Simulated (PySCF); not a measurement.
**Calculated NMR data**

Method: σ from GIAO-PBE0/pcSseg-1, GFN2-xTB structure, in PySCF 2.14.0 with density-fitted response routines (no relativistic terms, a single conformation, gas phase, rapidly exchanging positions averaged).

Shifts are taken against calculated references (same method and geometry level): ¹H (σref 31.72) and ¹³C (σref 186.93) against TMS. Where no couplings were computed, multiplicities follow the n + 1 count of equivalent neighbours, and m marks all less simple cases (inequivalent or close neighbours, rings, F or P nearby). Shifts are as computed. Against solution values, carbons near 30 ppm lie about +3 ppm off and those near 130 ppm about +5 ppm. Of 1211 compounds with measured shifts, 218 miss one by over three times the rms of a fit or turn the order of signals round; such compounds aren't used in these exercises. OH and NH positions are gas-phase values without hydrogen bonding to other molecules.

**1.** `c1ccc2[nH]ncc2c1`, C7H6N2. ¹H NMR (600 MHz, computed): δ 9.57 (br s, 1H), 8.12 (m, 1H), 8.10 (d, 1H), 7.67 (m, 1H), 7.66 (m, 1H), 7.50 (m, 1H). ¹³C{¹H} NMR (computed): δ 144.4 (C), 137.7 (CH), 131.0 (CH), 129.1 (C), 126.2 (CH), 125.6 (CH), 112.8 (CH).

**2.** `N(=C)[C@@H]1C=CC(C#N)=C1`, C7H6N2. ¹H NMR (600 MHz, computed): δ 7.74 (d, 1H), 7.53 (d, 1H), 7.31 (d, 1H), 6.91 (m, 1H), 6.78 (m, 1H), 5.76 (m, 1H). ¹³C{¹H} NMR (computed): δ 160.9 (CH), 157.3 (CH2), 146.7 (CH), 143.6 (CH), 120.9 (C), 120.4 (C), 84.1 (CH).

Cost: of two timed runs behind this (PBE0/pcSseg-1 NMR shielding; inputs of 15 atoms), the shorter took 22 s of wall time and the longer 24 s, on one thread (processor not recorded).
